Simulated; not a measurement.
Reactions of `C=C(Br)BC`.

Calculated with an electronic-structure code (gas phase, PBE0-D4/def2-TZVP geometries, no zero-point term in ΔE). CBS: MP2 limit from def2 TZ/QZ plus the TZ coupled-cluster correction, frozen cores. This one scheme is used for every species. DFT in def2-TZVPP. Triplets are unrestricted, without spin–orbit coupling. For Br, Ge, V outer-core shells are correlated without core-valence functions, which leaves a few kJ/mol of doubt a bond. Scalar relativity is left out up to krypton. Each species was taken in one conformer, which may not be the lowest.

| reaction | B2PLYP (kJ/mol) | CCSD(T)/CBS(def2) (kJ/mol) |
| --- | --- | --- |
| `C=C(Br)BC` + `C=S` → `CBC=S` + `C=CBr` | 9 | 14 |
| `C=C(Br)BC` + H–F → `C=C(F)Br` + `BC` | 111 | 128 |
| `C=C(Br)BC` + GeH₄ → `C[BH][GeH3]` + `C=CBr` | 46 | 45 |
| `C=C(Br)BC` + `[NH]=[V]([F])([F])[F]` → `C[N]=[V]([F])([F])[F]` + `BC(=C)Br` | 33 | 43 |
| `C=C(Br)BC` → `BC(=C)Br` + `[CH2]` (triplet) | 482 | 492 |
| `C=C(Br)BC` + `O=CO` → `CBOC=O` + `C=CBr` | -80 | -75 |

Largest T1 diagnostic: 0.029, for `[NH]=[V]([F])([F])[F]`, so its coupled-cluster energy is less sure.

Wall-clock times of runs on species here (2 to 11 atoms): PBE0-D4/def2-TZVPP single point (15 runs), 0.15 to 4.6 s each; PBE0-D4/def2-TZVP vibrational analysis (14 runs), 1.2 s to 2.5 min each. They ran on 2 to 8 threads of various AMD EPYC, Arm Neoverse and Intel Xeon processors (where recorded). Some hosts were shared, and the program was a development build.
